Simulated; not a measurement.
Values are calculated unless marked as measured or tabulated.
Effect of the nuclear size on neutral seaborgium, [Rn] 5f14 6d4 7s2. Level of theory: Dirac Kohn-Sham, exchange-only LDA, spin-unpolarised, spherical densities, finite nucleus; open shells are shared between the two j in proportion to 2j + 1; Fermi nuclear charge, rms radius 5.97 fm (a radial shooting solver on a logarithmic mesh with Libxc functionals). The rms radius is varied about that value; shifts are against it.

rms radius (fm)  total energy shift (eV)  density at nucleus (e/bohr^3)  1s1/2 shift (meV)  2s1/2 shift (meV)  6s1/2 shift (meV)  6p1/2 shift (meV)  7s1/2 shift (meV)  6d5/2 shift (meV)  7p1/2 (empty) shift (meV)
5.1969                              -352                      2.282e+07            -129000             -25600               -105              -7.51              -8.76               3.99                      0.837
5.4714                              -228                       2.19e+07             -83700             -16600              -67.8              -4.87              -5.66               2.58                      0.541
5.9666                                 0                      2.043e+07              0.000              0.000              0.000              0.000              0.000              0.000                      0.000
6.5394                               268                      1.898e+07              98600              19500               79.7               5.78               6.66              -3.04                     -0.636
7.3031                               634                      1.736e+07             233000              45900                188               13.7               15.7              -7.19                      -1.50

Slopes of the eigenvalues against <r^2> in GHz/fm^2, as finite differences over the two radii next to the reference (eigenvalue slopes, not the field-shift constants of lines): 1s1/2 3440000, 2s1/2 679000, 6s1/2 2780, 6p1/2 201, 7s1/2 232, 6d5/2 -106, 7p1/2 (empty) -22.2.

Cost: 5 timed runs behind this needed 0.26 s of wall time each, on one thread (processor not recorded).
